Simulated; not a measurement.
Values are calculated unless marked as measured or tabulated.
Species: Md I. Configuration: [Rn] 5f13 7s2. Code: a radial shooting solver on a logarithmic mesh with Libxc functionals. Model: scalar-relativistic Kohn-Sham, LDA (Slater exchange, Perdew-Wang correlation), spin-polarised, spherical densities, finite nucleus; open shells are filled with parallel spins first (spin-orbit coupling, left out, can overturn this in heavy ions); Fermi nuclear charge, rms radius 5.89 fm (estimated from 0.836 A^(1/3) + 0.57 fm).

Unscreened Slater integrals over Kohn-Sham orbitals (hartree). They are taken over the spin-up orbitals.

| integral | value |
|---|---|
| F0(7s,7s) | 0.24090 |
| F0(7s,5f) | 0.30943 |
| G3(7s,5f) | 0.014614 |
| F0(7s,6p) | 0.30065 |
| G1(7s,6p) | 0.029361 |
| F0(5f,5f) | 0.84638 |
| F2(5f,5f) | 0.41302 |
| F4(5f,5f) | 0.26815 |
| F6(5f,5f) | 0.19646 |
| F0(5f,6p) | 0.64956 |
| F2(5f,6p) | 0.27604 |
| G2(5f,6p) | 0.17699 |
| G4(5f,6p) | 0.12983 |
| F0(6p,6p) | 0.56859 |
| F2(6p,6p) | 0.30833 |

Derived for the open shells (J is the average intra-shell exchange parameter used in DFT+U). 5f: F4/F2 = 0.649, F6/F2 = 0.476, J = (286 F2 + 195 F4 + 250 F6)/6435 = 0.03411 hartree.

Timing: the calculation behind this needed 0.41 s (wall time) on one thread (processor not recorded).
